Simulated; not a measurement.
Task: Charge is removed step by step from the 4d5/2 level of the antimony ion Sb2+, starting from [Kr] 4d(3/2: 4, 5/2: 6) 5s2 5p1. Code: a radial shooting solver on a logarithmic mesh with Libxc functionals. Model: Dirac Kohn-Sham, PBE, spin-unpolarised, spherical densities, point nucleus; open shells fill j = l - 1/2 first. At the starting occupation the eigenvalue is -51.155 eV. Estimate the energy to remove one whole electron from this level, the eigenvalue at the end, and how far E(n) bends from a straight line.

Result: Delta-SCF 59.889 eV; final eigenvalue -68.844 eV; the deviation from the straight line is -2.212 eV at 0.5 electron removed, the largest on the grid computed. Slater's transition state (half an electron removed) gives 59.833 eV. Integrating minus the eigenvalue over the occupation (Janak's theorem) gives 59.889 eV. The mean slope of the eigenvalue, de/dn, is 17.7 eV per electron.

Run times: 11 timed runs behind this took 0.15 s of wall time each, on one thread (processor not recorded).
